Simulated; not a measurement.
Reaction (ligand exchange at the Si–C bond): `OC[SiH2]S` + `BO` → `BO[SiH2]S` + CH₃OH

Program: an electronic-structure code. Geometries: PBE0-D4/def2-TZVP. ΔE: electronic, gas phase. CCSD(T)/CBS adds triple-zeta CCSD(T) − MP2 to the extrapolated MP2 energy (def2 sets, frozen cores). This one scheme is used for every species. Functionals use def2-TZVPP. One conformer a species, not always the lowest.

```
             level  ΔE (kJ/mol)
           PBE0-D4        -92.6
          BHLYP-D4       -110.1
RPA@PBE/def2-TZVPP       -100.7
     CCSD/def2-SVP        -91.9
```

Problem. What does CCSD(T)/CBS give? (Best estimate.)

Solution. Computed: -101.9 kJ/mol. The listed levels differ from it by 9.3, -8.2, 1.2, 10.0 kJ/mol.

Largest T1 diagnostic among the species: 0.014.

From PBE to PBE0 (25 % exact exchange), in def2-TZVPP and without D4, ΔE moves by −5.5 kJ/mol. Leaving LDA and LC-ωPBE aside and taking each functional with its dispersion term where it has one, the values, not all of them listed here, spread over 24.0 kJ/mol, from BHLYP-D4 to revPBE-D4. LDA lies +3.8 kJ/mol from PBE without D4. In def2-TZVPP, CCSD(T) changes the Hartree–Fock value by +21.7 kJ/mol (the triples alone add +2.8 kJ/mol) and MP2 changes it by +20.0 kJ/mol.

CCSD(T)/CBS has its own doubt, a few kJ/mol and more with outer-core shells, so smaller differences from it don't rank the levels.

Wall times of runs on species here (5 to 10 atoms): revPBE-D4/def2-TZVPP single point (4 runs), 0.55 to 2.7 s each; PBE0-D4/def2-TZVPP single point (4 runs), 0.65 to 4.5 s each; LC-wPBE/def2-TZVPP single point (2 runs), 1.8 to 3.7 s each; PBE0-D4/def2-TZVP vibrational analysis (4 runs), 13 s to 2.5 min each. They ran on 2 to 4 threads of Intel Xeon Platinum 8175M (where recorded). Some hosts were shared, and the program was a development build.
